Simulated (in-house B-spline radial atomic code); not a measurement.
**Es: [Rn] (5f5/2)4 (5f7/2)7 7s1 (9d5/2)1 (an excited or competing configuration)**

All numbers are computed (Dirac-Hartree-Fock, average of the jj configuration; Fermi nucleus of rms radius 5.85048 fm) with an all-electron radial atomic-structure program (B-spline basis), not measured.

Screening seen three ways: the hydrogenic charge with the same mean radius, Z_r = [3n² - l(l+1)]/(2<r>), the one with the same energy, Z_e = n√(-2ε), and Slater's rules. Values are occupation-weighted means over j. An effective charge above Z reflects the relativistic contraction of the inner shells.

```
shell  electrons    ε (eV)  <r> (bohr)     Z_r     Z_e  Slater
   1s          2   -139470      0.0122  122.94  101.25   98.70
   2s          2    -27011      0.0503  119.29   89.11   94.85
   2p          6    -22388     0.04777  104.66   81.13   94.85
   3s          2   -7070.8      0.1314  102.76   68.39   87.75
   3p          6   -5772.8      0.1363   91.74   61.80   87.75
   3d         10   -4531.9      0.1263   83.12   54.75   77.85
   4s          2   -1928.4      0.2837   84.59   47.62   71.25
   4p          6   -1493.2      0.3057   75.23   41.90   71.25
   4d         10   -1026.8      0.3189   65.85   34.75   59.85
   4f         14   -585.26        0.31   58.07   26.23   48.45
   5s          2   -461.68      0.5827   64.36   29.13   41.35
   5p          6   -318.65      0.6533   55.87   24.20   41.35
   5d         10   -157.25      0.7639   45.16   17.00   27.85
   6s          2   -75.095       1.301   41.51   14.10   11.90
   6p          6     -38.2        1.62   32.72   10.05   11.90
   5f         11   -17.221       1.134   27.79    5.63   17.50
   7s          1   -10.559       3.756   19.57    6.17    3.20
   9d          1  -0.45806       41.58    2.85    1.65    1.00
```

The least bound orbital is 9d5/2 at -0.4581 eV, and it is also the most diffuse (<r> = 41.58 bohr).

For the 1s electron the small component carries 15.1 % of the norm, the zero-frequency Breit interaction raises the level by 663.1 eV, self-energy by 475.5 eV, and vacuum polarisation lowers it by 132.9 eV.

The run behind this needed 9.2 s of wall time on one thread (processor not recorded).
